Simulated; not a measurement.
Species: Lr V. Configuration: [Rn] 5f13 (the NIST ground configuration). Calculated with a radial shooting solver on a logarithmic mesh with Libxc functionals: scalar-relativistic Kohn-Sham, r2SCAN, spin-polarised, spherical densities, finite nucleus; open shells are filled with parallel spins first (spin-orbit coupling, left out, can overturn this in heavy ions); meta-GGA in the generalised Kohn-Sham scheme; Fermi nuclear charge, rms radius 5.95 fm (estimated from 0.836 A^(1/3) + 0.57 fm).

Local quantities along the radius. ELF = 1/(1 + alpha^2) is the electron localisation function; alpha = (tau - tau_W)/tau_unif compares the Pauli kinetic energy density with that of the uniform gas (summed over spins); -r V(r) is the screened charge that the Kohn-Sham potential of spin up presents (atomic units); r v_xc is r times the local exchange-correlation potential of spin up (hartree bohr, multiplicative part alone). tau is taken from the large components.

r (bohr)    ELF    alpha  -r V(r)    r v_xc
0.001036  1.000  0.01971    102.2   -0.2165
0.001404  0.999  0.02468    102.0   -0.2557
0.001903  0.999  0.03250    101.6   -0.3031
0.002559  0.998  0.04521    101.1   -0.3570
0.003467  0.995  0.06886    100.4   -0.4198
0.004699  0.987   0.1163    99.47   -0.4895
0.006369  0.953   0.2217    98.30   -0.5670
0.008563  0.825   0.4605    96.83   -0.6269
0.0116    0.519   0.9622    94.77   -0.5569
0.01573   0.336    1.407    92.32   -0.6318
0.02115   0.460    1.085    89.35   -0.7528
0.02866   0.703   0.6506    85.65   -0.9761
0.03884   0.726   0.6146    81.04    -1.078
0.05264   0.457    1.090    75.45    -1.023
0.07077   0.383    1.270    69.20    -1.072
0.09591   0.666   0.7087    62.20    -1.479
0.13      0.589   0.8359    54.19    -1.462
0.1748    0.327    1.435    45.81    -1.233
0.2369    0.658   0.7213    37.73    -1.816
0.321     0.613   0.7940    29.69    -1.704
0.435     0.290    1.565    22.45    -1.336
0.5849    0.621   0.7814    16.75    -1.765
0.7927    0.546   0.9128    11.61    -1.657
1.074     0.469    1.065    8.137    -1.516
1.444     0.540   0.9224    6.210    -1.372
1.958     0.371    1.303    5.036   -0.8863
2.653     0.059    3.977    4.386   -0.3743
3.595     0.001    29.58    4.168   -0.1673
4.834     0.000    603.3    4.030  -0.03023

On this mesh the ELF has minima near r = 0.016, 0.061, 0.17, 0.44, 1.1 bohr, which separate the shells, and maxima near 0.033 (0.75), 0.11 (0.70), 0.28 (0.71), 0.68 (0.63), 1.4 (0.54).

Run time: the run behind this took 0.34 s on one thread of Arm Neoverse V2. The host was shared with other jobs.
